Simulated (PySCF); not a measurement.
## [NoSF]− at several levels of theory

Computed with PySCF 2.14.0 (density fitting, no spin-orbit coupling) at the geometry relaxed with PBE0:

```xyz
3
[NoSF]− (singlet)
No   -0.1411    0.0000   -0.2693
S     2.0367    0.0000    0.9056
F    -1.9764    0.0000    0.7945
```

| level | basis | state | HOMO (eV) | gap (eV) | charge on No1 (e) | population of f-type functions on No1 (core shells left out) | dipole about the centre of mass (D) | largest force component (eV/Å) |
| --- | --- | --- | --- | --- | --- | --- | --- | --- |
| PBE0 | No Stuttgart RSC 1997 with ECP60, S def2-SVP, F def2-SVP | singlet | -0.12 | 1.56 | 0.29 | 13.96 | 9.52 | 0.01 |
| revPBE | the same | singlet | 0.73 | 0.42 | 0.13 | 13.88 | 8.65 | 0.13 |
| PBE0 | No Stuttgart RSC 1997 with ECP60, S def2-TZVP, F def2-TZVP | singlet | -0.27 | 1.71 | 0.73 | 13.95 | 10.23 | 0.32 |

Charges are Mulliken's, which hang on the basis. The relaxation used the grid (50, 194), these runs (75, 302) or, all-electron (x2c bases, spin-free X2C Hamiltonian), (99, 590).

(1) What does TPSS with No Stuttgart RSC 1997 with ECP60, S def2-SVP, F def2-SVP give here?

The gap of the closed shell is small, and it wasn't tested for a lower spin-broken solution at this geometry. No other spin state of this charge was computed.

Small gap, closed shell not tested for a spin-broken solution: revPBE, TPSS, PBE0 (small-core/TZVP).

The highest filled level of some runs lies above zero, as often for anions with such functionals and bases.

Results:

(1) state singlet, HOMO (eV) 0.76, gap (eV) 0.47, charge on No1 (e) 0.19, population of f-type functions on No1 (core shells left out) 13.89, dipole about the centre of mass (D) 8.91, largest force component (eV/Å) 0.21. Time: 12 s on 2 threads of Arm Neoverse V2 (shared host), from an already converged density.
